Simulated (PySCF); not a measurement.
A GIAO shielding run with PySCF 2.14.0 with density-fitted response routines (density fitting, scalar relativity only through the core potential, gas phase) on Au(CO)(SeMe), C2H3AuOSe:

```
{"job": {"kind": "nmr", "xc": "PBE0", "basis": {"default": "pcSseg-1", "Au": "def2-TZVP"}}, "charge": 0, "multiplicity": 1}
Au     0.491250    -1.019994     1.037604
C      0.436137    -1.169545     2.973032
O      0.392830    -1.238915     4.102736
Se     0.572802    -0.872740    -1.349426
C     -0.346389     0.837777    -1.631792
H     -1.358443     0.820807    -1.209304
H     -0.416425     0.974405    -2.719390
H      0.228228     1.668204    -1.203470
```

Hardware: 1 thread of an x86-64 server CPU, shared host. The job also computes population analyses, field gradients.

Q: How large is the calculation?

A: 76 electrons, 147 basis functions and 871 auxiliary functions.

Q: How long does it take?

A: 11 s of wall time, with 15 SCF cycles and 5 response iterations. Times on a shared host scatter by some tens of per cent.

Q: And these other runs on the same molecule and hardware: GIAO shielding at B3LYP/pcSseg-1 (def2-TZVP on Au)?

A: B3LYP/pcSseg-1 (def2-TZVP on Au): 147 functions, 11 s.
